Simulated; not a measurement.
Molecule: SbH5, charge 0, multiplicity 1. SMILES: [SbH5]

Atoms: Sb1, H2, H3, H4, H5, H6. Bonds: Sb1-H2, Sb1-H3, Sb1-H4, Sb1-H5, Sb1-H6.

Optimised bond lengths (Å) and angles (degrees) at several levels: HF/def2-TZVP with the program; r2SCAN/def2-TZVP with the program; PBE0/def2-TZVP with the program.

```tsv
coordinate	HF/def2-TZVP	r2SCAN/def2-TZVP	PBE0/def2-TZVP
Sb1-H2	1.762	1.772	1.770
Sb1-H4	1.692	1.713	1.710
H2-Sb1-H3	180.0	180.0	180.0
H2-Sb1-H4	90.0	90.0	90.0
```
